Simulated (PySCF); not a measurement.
Isomers of C4H13GeN, from PySCF 2.14.0, PBE0-D3(BJ)/def2-SVP geometry optimisation, gas phase. One conformer each, no zero-point energy, no frequencies.

Question: Which isomer lies lowest at this level?
A. GeH2Me(NHiPr), `[H][Ge]([H])([CH3])[NH]C(C)C`: A = 4782, B = 1221, C = 1130 MHz, dipole 0.91 D
B. `[H][Ge]([CH3])([CH3])[N](C)C` (GeHMe2(NMe2)): A = 3158, B = 1787, C = 1510 MHz, dipole 0.80 D
C. GeMe3(NHMe) (`C[NH][Ge]([CH3])([CH3])[CH3]`): A = 2831, B = 1801, C = 1783 MHz, dipole 0.66 D
D. GeH2Me(NMeEt), `[H][Ge]([H])([CH3])[N](C)CC`: A = 4159, B = 1420, C = 1181 MHz, dipole 0.51 D

Answer: C. That is GeMe3(NHMe) (`C[NH][Ge]([CH3])([CH3])[CH3]`), 9.2 kcal/mol below the next.

```csv
SMILES,mapped SMILES,E (Eh),relative (kcal/mol),relative (kJ/mol),dipole (D)
C[NH][Ge]([CH3])([CH3])[CH3],–,-2291.10191,0.0,0.0,0.66
[H][Ge]([H])([CH3])[NH]C(C)C,–,-2291.08723,9.2,38.5,0.91
[H][Ge]([CH3])([CH3])[N](C)C,–,-2291.08342,11.6,48.5,0.80
[H][Ge]([H])([CH3])[N](C)CC,–,-2291.07541,16.6,69.6,0.51
```

Cost: 4 timed runs behind this (PBE0-D3(BJ)/def2-SVP geometry optimisation; inputs of 19 atoms) took 98 s to 4.2 min of wall time each, on one thread of various AMD EPYC, Arm Neoverse and Intel Xeon processors. The hosts were shared, so the times are rough.
